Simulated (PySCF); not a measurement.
F4Te (SMILES F[Te](F)(F)F), singlet, geometry from GFN2-xTB: a square pyramid with Te at the apex (near C4v), not the see-saw shape of gas-phase TeF4. Base run: PBE0/STO-3G in PySCF (all electrons, no relativity).

The PySCF input:
```python
from pyscf import gto, scf, dft

mol = gto.Mole()
mol.atom = '''
    Te   -0.00525174   -0.00164746    0.34667291
    F     1.02454800    1.41419135   -0.47863460
    F     1.41932470   -1.01478931   -0.48419716
    F    -1.00937631   -1.40943202   -0.52286492
    F    -1.40415301    1.01954865   -0.51730235
'''
mol.basis = 'sto-3g'
mol.verbose = 3
mol.build()

mf = dft.RKS(mol)
mf.xc = 'pbe0'
mf.kernel()
```

Each row names what was changed in the base input (with any setting that the change needs).

```
change                                                            ΔE vs base (kcal/mol)  <S^2>  SCF cycles        outcome
----------------------------------------------------------------  ---------------------  -----  ----------  -------------
base                                                                              0.000  0.000           7      converged
charge = 1; multiplicity = 2                                                      168.8  0.767          10      converged
charge = 0; multiplicity = 5; reference = restricted open-shell                       -      -          12  not converged
charge = -1; multiplicity = 2                                                     162.3  0.771          15      converged
charge = 0; multiplicity = 5                                                      283.1  6.001          12      converged
reference = unrestricted                                                          0.000  0.000           7      converged
charge = 1; multiplicity = 4; reference = restricted open-shell                       -      -          50  not converged
charge = 2; multiplicity = 1                                                          ?  0.000           9      converged
charge = 1; multiplicity = 4                                                          -      -          50  not converged
charge = 0; multiplicity = 3                                                      128.3  2.012          16      converged
charge = 1; multiplicity = 2; reference = restricted open-shell                   170.1  0.750           8      converged
charge = -1; multiplicity = 2; reference = restricted open-shell                  163.8  0.750          11      converged
```

Q: Complete the blanks.

A: 
- charge = 2; multiplicity = 1, ΔE vs base (kcal/mol): 547.0

Open shells are given as the SCF converged; they aren't shown to be the lowest states, and a large step between rows can be another state.

All states are at the same geometry, so the differences are vertical. Another spin state of an ion may lie lower. Anions depend strongly on diffuse functions, and one that lies above the neutral species isn't bound at this level. A row whose <S^2> is well above S(S+1) is a mixture of spin states.
